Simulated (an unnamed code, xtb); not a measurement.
System: dichloro(difluoro)silane, sum formula SiCl₂F₂, net charge 0, singlet state. SMILES: F[Si](F)(Cl)Cl

Atoms: Si1, F2, F3, Cl4, Cl5. Bonds: Si1-F2, Si1-F3, Si1-Cl4, Si1-Cl5.

Optimised bond lengths (Å) and angles (degrees) at several levels: GFN1-xTB with xtb; HF/def2-TZVP with the unnamed code; PBE/def2-TZVP with the unnamed code; r2SCAN/def2-TZVP with the unnamed code; wB97X-V/def2-TZVP with the unnamed code.

```json
[
 {"coordinate": "Si1-F2", "GFN1-xTB": "1.589", "HF/def2-TZVP": "1.547", "PBE/def2-TZVP": "1.590", "r2SCAN/def2-TZVP": "1.572", "wB97X-V/def2-TZVP": "(withheld)"},
 {"coordinate": "Si1-Cl4", "GFN1-xTB": "2.002", "HF/def2-TZVP": "2.008", "PBE/def2-TZVP": "2.024", "r2SCAN/def2-TZVP": "2.010", "wB97X-V/def2-TZVP": "(withheld)"},
 {"coordinate": "F2-Si1-F3", "GFN1-xTB": "105.0", "HF/def2-TZVP": "107.6", "PBE/def2-TZVP": "107.7", "r2SCAN/def2-TZVP": "107.6", "wB97X-V/def2-TZVP": "(withheld)"},
 {"coordinate": "F2-Si1-Cl4", "GFN1-xTB": "109.0", "HF/def2-TZVP": "109.3", "PBE/def2-TZVP": "109.3", "r2SCAN/def2-TZVP": "109.3", "wB97X-V/def2-TZVP": "109.3"},
 {"coordinate": "Cl4-Si1-Cl5", "GFN1-xTB": "115.4", "HF/def2-TZVP": "111.9", "PBE/def2-TZVP": "112.0", "r2SCAN/def2-TZVP": "112.0", "wB97X-V/def2-TZVP": "111.9"}
]
```

Q: Complete the blanks.

A: 
- Si1-F2, wB97X-V/def2-TZVP: 1.575
- Si1-Cl4, wB97X-V/def2-TZVP: 2.007
- F2-Si1-F3, wB97X-V/def2-TZVP: 107.8
